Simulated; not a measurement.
All-electron atom: Ru IV in [Ar] 3d10 4s1.75 4p6 4d5.25 (fractional occupations, a model configuration). Method: non-relativistic Kohn-Sham, PBE, spin-polarised, spherical densities, point nucleus; open shells are filled with parallel spins first (spin-orbit coupling, left out, can overturn this in heavy ions); relativity is left out, which matters for an element this heavy; computed with a radial shooting solver on a logarithmic mesh with Libxc functionals.

X-ray form factor f0, the Fourier transform of the density (f0(0) = 41):

sin(theta)/lambda (1/angstrom),f0 (electrons)
0.05,40.520
0.1,39.165
0.15,37.154
0.2,34.771
0.25,32.277
0.3,29.871
0.4,25.735
0.5,22.620
0.6,20.289
0.8,16.784
1,13.818
1.25,10.663
1.5,8.365
2,5.979

The calculation behind this took 0.19 s of wall time on one thread (processor not recorded).
